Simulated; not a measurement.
Pu I, 94 electrons, occupied as [Rn] 5f6 7s1 7p1 (not the ground configuration).

All-electron calculation, scalar-relativistic Kohn-Sham, PBE, spin-unpolarised, spherical densities, finite nucleus; Fermi nuclear charge, rms radius 5.8948 fm. Program: a radial shooting solver on a logarithmic mesh with Libxc functionals.

Energy parts (hartree):
part                       energy
total                 -29549.0466
kinetic                35017.4223
electron-nucleus      -75043.8836
Hartree                10967.9483
exchange-correlation    -490.5336

Orbitals (lengths in bohr, moments of r in powers of bohr; r(max) is where P^2 peaks; r(90%) holds 90 % of the orbital's charge):
orbital  occ.  eigenvalue (hartree)    r(max)       <r^4>  r(90%)   <1/r>
1s          2             -4489.885  0.007817   1.747e-07  0.0245   127.4
2s          2             -846.5502   0.04673  0.00002367  0.0868   30.06
2p          6             -698.4911   0.04016  0.00002199  0.0851   24.83
3s          2             -215.2408    0.1324   0.0008333   0.210   11.06
3p          6             -174.3305    0.1357    0.001009   0.221   9.598
3d         10             -139.8728    0.1110   0.0007812   0.208   8.882
4s          2             -55.52957    0.2945     0.01665   0.442   4.836
4p          6             -42.16901    0.3157     0.02333   0.482   4.234
4d         10             -29.08337    0.3185     0.02913   0.511   3.824
4f         14             -15.36202    0.2756     0.03240   0.526   3.483
5s          2             -12.42688    0.6086      0.2923   0.902   2.197
5p          6              -8.25096    0.6771      0.4850    1.02   1.890
5d         10              -3.95020    0.7626      0.9874    1.23   1.572
5f          6              -0.12829    0.9912       19.43    2.36  0.9665
6s          2              -1.85377     1.294       7.288    2.02  0.9300
6p          6              -0.88007     1.560       19.12    2.57  0.7273
7s          1              -0.17573     3.414       530.1    5.93  0.3102
7p          1              -0.06147     5.038        2762    8.96  0.2044

The highest occupied level is 7p at -1.673 eV. The electron density at the nucleus is 8.026e+06 e/bohr^3 (large components only). Summed over all electrons, <r^2> = 118.3 bohr^2, which gives a Langevin (diamagnetic) susceptibility term of -93.7 x 10^-6 cm^3/mol. The density falls to 0.001 e/bohr^3 at r = 5.37 bohr.

Run time: the calculation behind this took 0.16 s (wall time) on one thread (processor not recorded).
